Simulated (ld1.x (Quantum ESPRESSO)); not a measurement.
**Er (Z = 68): RRKJ pseudisation with LDA (PZ), scalar-relativistic reference atom.**

ld1.x (Quantum ESPRESSO) 7.5 input, shortened:

```
&input
   title='Er', zed=68., rel=1, dft='PZ', iswitch=3,
   config='[Xe] 4f12 5d0 6s1.5 6p0'
 /
 &inputp
   pseudotype=2, tm=.false., rho0=0.005, lloc=2,
   nlcc=.false.
 /
4
6S  1  0   1.50   0.00  3.30  3.30  0.0
6P  2  1   0.00   0.00  3.20  3.20  0.0
4F  4  3  12.00   0.00  1.25  1.25  0.0
5D  3  2   0.00   0.00  2.35  2.35  0.0
 &test
   configts(1)='4f12 5d0 6s1.5 6p0'
 /
```

All-electron outer shells of the reference configuration (LDA (PZ), scalar-relativistic, ld1.x):

```
shell  level (eV)  outermost node (bohr)  outermost maximum (bohr)
   5s      -55.23                   0.60                      1.11
   5p      -29.73                   0.65                      1.28
   6s       -6.58                   1.51                      3.22
   4f       -6.53                      –                      0.51
   5d       -3.86                   0.73                      2.05
   6p       -3.31                   1.85                      4.34
```

Q: Is a potential produced?

A: No. ld1.x (Quantum ESPRESSO) 7.5 stopped with "compute_chi: n is too large": the Bessel-function wave could not be built (negative determinant in compute_phi), and the routine for χ then failed on it.

Run time: the run behind this lasted 0.26 s of wall time on one thread (processor not recorded).
